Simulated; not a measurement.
Consider the cleavage of the Al–Si bond: `[AlH2][SiH]([SiH3])Cl` + `O/C=N/[SiH3]` → `[AlH2][O]/C=N\[SiH3]` + `[SiH3][SiH2]Cl`.

Isolated molecules relaxed with PBE0-D4/def2-TZVP; ΔE leaves out vibrations. CCSD(T)/CBS adds triple-zeta CCSD(T) − MP2 to the extrapolated MP2 energy (def2 sets, frozen cores). Double bonds are as drawn, so ΔE can hold a change between cis and trans. Functionals use def2-TZVPP. One conformer a species, not always the lowest.

```json
{"level": "PBE-D4", "ΔE (kJ/mol)": "-88.5"}
{"level": "CCSD/def2-TZVPP", "ΔE (kJ/mol)": "-115.4"}
{"level": "MP2/def2-QZVPP", "ΔE (kJ/mol)": "-120.5"}
{"level": "SCS-MP2/def2-QZVPP", "ΔE (kJ/mol)": "-123.5"}
```

**Question.** What does CCSD(T)/CBS give? (Estimate.)

**Answer.** The program gave: -112.1 kJ/mol. The listed levels differ from it by 23.6, -3.3, -8.4, -11.4 kJ/mol.

Largest T1 diagnostic among the species: 0.015.

From PBE to PBE0 (25 % exact exchange), in def2-TZVPP and without D4, ΔE moves by −4.5 kJ/mol. In def2-TZVPP, CCSD(T) changes the Hartree–Fock value by +14.2 kJ/mol (the triples alone add +2.2 kJ/mol) and MP2 changes it by +7.0 kJ/mol.

CCSD(T)/CBS has its own doubt, a few kJ/mol and more with outer-core shells, so smaller differences from it don't rank the levels.

Wall times of runs on species here (8 to 11 atoms): PBE-D4/def2-TZVPP single point (4 runs), 2.4 to 4.9 s each; CCSD(T)/def2-TZVPP single point (4 runs), 23 s to 8.1 min each. They ran on 2 to 4 threads of Arm Neoverse N1 or Arm Neoverse V1 (where recorded). Some hosts were shared with other jobs. The program was a development build.
